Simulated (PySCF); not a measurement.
Series N+XY, Y = methyl, computed as singlets and as triplets. Gas-phase values, no solvent. One relaxed conformer stands for each flexible species; it need not be the lowest. Strings in code marks are SMILES.

A: X = methyl, multiplicity 3 (`C[N+]C` (triplet; the order of the spin states depends on the level))
B: X = mercapto, multiplicity 3 (`C[N+]S` (excited triplet; C–N–S–H torsion 106°))
C: X = formyl, multiplicity 3 (`C[N+]C=O` (triplet; the order of the spin states depends on the level; C–N–C–O torsion 0°))
D: X = cyano, multiplicity 3 (`C[N+]C#N` (lower triplet))
E: X = ethynyl, multiplicity 3 (`C[N+]C#C` (lower triplet))
F: X = vinyl, multiplicity 3 (`C[N+]C=C` (triplet; the order of the spin states depends on the level; C–C–N–C torsion 180°))

Question: Put the candidates in order of highest occupied spin orbital, lowest first, for PBE-D3(BJ)/def2-TZVP // B3LYP-D3(BJ)/def2-TZVP (PySCF).

Answer: D (-14.43 eV), C (-14.00 eV), A (-13.13 eV), E (-12.69 eV), B (-12.36 eV), F (-11.86 eV)
